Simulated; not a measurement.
Reaction (redistribution): `OB(Cl)C[SiH3]` + `C[S][AlH][Cl]` → `CSB(O)Cl` + `[SiH3][CH2][AlH][Cl]`

Calculated with an electronic-structure code (gas phase, PBE0-D4/def2-TZVP geometries, no zero-point term in ΔE). CBS: MP2 limit from def2 TZ/QZ plus the TZ coupled-cluster correction, frozen cores. Functionals use def2-TZVPP. B3LYP here is the variant with VWN-RPA as its local correlation; programs differ in this. Each species was taken in one conformer, which may not be the lowest.

```json
{"level": "B3LYP-D4", "ΔE (kcal/mol)": "11.1"}
{"level": "CCSD(T)/def2-TZVPP", "ΔE (kcal/mol)": "11.2"}
```

(1) What does CCSD(T)/CBS give? (Estimate.)

Largest T1 diagnostic among the species: 0.012.

Results:

(1) Computed: +11.3 kcal/mol. The listed levels differ from it by -0.2, -0.1 kcal/mol.

In def2-TZVPP, CCSD(T) changes the Hartree–Fock value by −1.9 kcal/mol (the triples alone add −0.3 kcal/mol) and MP2 changes it by −2.2 kcal/mol.

CCSD(T)/CBS has its own doubt, a few kJ/mol and more with outer-core shells, so smaller differences from it don't rank the levels.

Wall-clock times of runs on species here: PBE0-D4/def2-TZVP vibrational analysis (3 runs), 1.8 to 5.2 min each. They ran on 2 to 4 threads of Intel Xeon Platinum 8259CL (where recorded). Some shared hosts; development build.
